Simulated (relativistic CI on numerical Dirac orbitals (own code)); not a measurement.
**Radial parameters of U XXXIV**

Method of calculation: Dirac-Coulomb-Breit CI, KLI orbitals optimised for each configuration, model QED (radiative potential, 1s self-energy scaled to tabulated hydrogen-like ionisation energies), unscaled Slater integrals (own radial code, finite nucleus).

Slater integrals F^k, G^k are unscaled and averaged over j, outside the closed core [Ar] 3d10; ζ comes from projecting the Hamiltonian with its Breit term on Σ l·s of the shell.

- 4s2 4p6 4d10 4f13: ζ(4f) = 26329 cm⁻¹; <r>(4f) = 0.3347, <r^2>(4f) = 0.129 (bohr units).
- 4s2 4p6 4d10 4f12 5s: F^2(4f,4f) = 313600, F^4(4f,4f) = 203870, F^6(4f,4f) = 148900, ζ(4f) = 26801, G^3(4f,5s) = 45022 cm⁻¹; <r>(4f) = 0.3324, <r^2>(4f) = 0.1272, <r>(5s) = 0.5966, <r^2>(5s) = 0.3968 (bohr units).
- 4s2 4p6 4d9 4f14: ζ(4d) = 143340 cm⁻¹; <r>(4d) = 0.3472, <r^2>(4d) = 0.1382 (bohr units).

Averages of the first 10 configurations, taken without configuration mixing, which lowers the lowest level and can move excited configurations by several eV; other configurations of the list can lie among them:

```json
{"Configuration": "4s2 4p6 4d10 4f13", "Parity": "odd", "States": "14", "Average energy above the lowest level (eV)": "5.0"}
{"Configuration": "4s2 4p6 4d10 4f12 5s", "Parity": "even", "States": "182", "Average energy above the lowest level (eV)": "184.8"}
{"Configuration": "4s2 4p6 4d9 4f14", "Parity": "even", "States": "10", "Average energy above the lowest level (eV)": "376.7"}
{"Configuration": "4s2 4p6 4d10 4f11 5s2", "Parity": "odd", "States": "364", "Average energy above the lowest level (eV)": "377.3"}
{"Configuration": "4s2 4p6 4d10 4f12 5p", "Parity": "odd", "States": "546", "Average energy above the lowest level (eV)": "306.2"}
{"Configuration": "4s2 4p6 4d10 4f11 5s 5p", "Parity": "even", "States": "4368", "Average energy above the lowest level (eV)": "495.2"}
{"Configuration": "4s2 4p5 4d10 4f14", "Parity": "odd", "States": "6", "Average energy above the lowest level (eV)": "746.9"}
{"Configuration": "4s2 4p6 4d10 4f12 5d", "Parity": "even", "States": "910", "Average energy above the lowest level (eV)": "449.6"}
{"Configuration": "4s2 4p6 4d10 4f11 5p2", "Parity": "odd", "States": "5460", "Average energy above the lowest level (eV)": "620.3"}
{"Configuration": "4s2 4p6 4d10 4f11 5s 5d", "Parity": "odd", "States": "7280", "Average energy above the lowest level (eV)": "641.8"}
```

Run time: the run behind this took 2 s of wall time on one thread (processor not recorded).
